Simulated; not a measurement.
## Ligand exchange: GaH2(CH3) + CHF3O → GaH2(OH) + C2H3F3

Species: GaH2(CH3), singlet; CHF3O `OC(F)(F)F`, singlet; GaH2(OH), singlet; C2H3F3 (1,1,1-trifluoroethane) `CC(F)(F)F`, singlet. The partners trade CH3 for OH: Ga–CH3 and C–OH bonds give way to Ga–OH and C–CH3.

Shapes, held fixed at every level: PBE0-D4/def2-TZVP. Programs: an electronic-structure code. Electronic energies: no zero-point or thermal term.

**Question.** Estimate ΔE of this reaction.

**Answer.** The highest level, CCSD(T)/def2-TZVPP, gives ΔE = -93.4 kJ/mol; the levels span -93.4 to -74.5. The column of differences is taken from that level and isn't an error. No measured value is set beside it here. Relativity is left out for Ga unless named. Correlated rows may include outer-core shells of Ga, which these sets cover unevenly.

```
              level                   kind  ΔE (kJ/mol)  less CCSD(T)/def2-TZVPP
        HF/def2-SVP           Hartree–Fock        -74.5                    +18.9
      HF/def2-TZVPP           Hartree–Fock        -88.4                     +5.0
  PBE-D4/def2-TZVPP                    GGA        -89.3                     +4.1
BHLYP-D4/def2-TZVPP          global hybrid        -91.7                     +1.7
 PBE0-D4/def2-TZVPP          global hybrid        -84.2                     +9.2
      CCSD/def2-SVP  coupled cluster or CI        -83.7                     +9.7
    CCSD/def2-TZVPP  coupled cluster or CI        -92.6                     +0.8
 CCSD(T)/def2-TZVPP  coupled cluster or CI        -93.4                      0.0
```

Run times: 23 timed runs behind this (inputs of 5 to 8 atoms) took 1.4 to 75 s of wall time each (median 1.9 s), on 2 threads (processor not recorded). Of these: PBE-D4/def2-TZVPP single point (4 runs), 1.4 to 2.4 s each; BHLYP-D4/def2-TZVPP single point (4 runs), 1.5 to 1.9 s each; CCSD(T)/def2-SVP single point (4 runs), 1.4 to 2.5 s each; PBE0-D4/def2-TZVP vibrational analysis (3 runs), 60 to 75 s each. This isn't a like-for-like benchmark. The program was a development build.
